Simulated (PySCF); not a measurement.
**$^{31}$P chemical shifts**

Non-relativistic Hamiltonian, no solvent, single conformer, rapidly exchanging positions averaged. Geometry: GFN2-xTB; PBE0/pcSseg-1 with gauge-including orbitals; PySCF.

Shieldings were converted by a linear fit to measured shifts: $^{31}$P: δ = 270.09 − 0.828σ (rms 18.1 ppm, 64 shifts vs H3PO4, solution or neat liquid). A few per cent of atoms miss by over 2 rms, more outside the fitted compound classes.

**Question.** Give the $^{31}$P shifts of `C=C[P@](=O)(O)CC(F)(F)F`, `C=C[C@@H]1C[P@]1(P)=S`, `O=[P@@H]1C=Cc2ccccc21`, `COc1ccc(C#P)cc1`.

**Answer.** 
| compound | environment | δ (ppm) |
| --- | --- | --- |
| C=C[P@](=O)(O)CC(F)(F)F | phosphorus bonded to 2 C, 2 O | 22.3 |
| [CH2:1]=[CH:2][C@@H:3]1[CH2:4][P@:5]1([PH2:6])=[S:7] | P5: phosphorus bonded to 2 C, P, S, in a 3-membered ring | -83.3 |
| [CH2:1]=[CH:2][C@@H:3]1[CH2:4][P@:5]1([PH2:6])=[S:7] | P6: phosphorus bonded to P, 2 H | -102.3 |
| O=[P@@H]1C=Cc2ccccc21 | phosphorus bonded to 2 C, O, H, in a 5-membered ring | 0.8 |
| COc1ccc(C#P)cc1 | phosphorus bonded to C | 27.2 |

**Question.** Match the shifts 127.8, 13.0, -30.9 ppm to `CC(=O)[P@](C)(=O)C(F)(F)F`, `CN(C)c1pcccp1`, `C#C[P@H](=O)c1ccccc1`.

**Answer.** 127.8: CN(C)c1pcccp1 (phosphorus bonded to 2 C, in a 6-membered ring); 13.0: CC(=O)[P@](C)(=O)C(F)(F)F (phosphorus bonded to 3 C, O); -30.9: C#C[P@H](=O)c1ccccc1 (phosphorus bonded to 2 C, O, H).

Cost: 7 timed runs behind this (PBE0/pcSseg-1 NMR shielding; inputs of 15 to 18 atoms) took 26 to 93 s of wall time each (median 48 s), on one thread of various Arm Neoverse and Intel Xeon processors (where recorded). Some hosts were shared, so the times are rough.
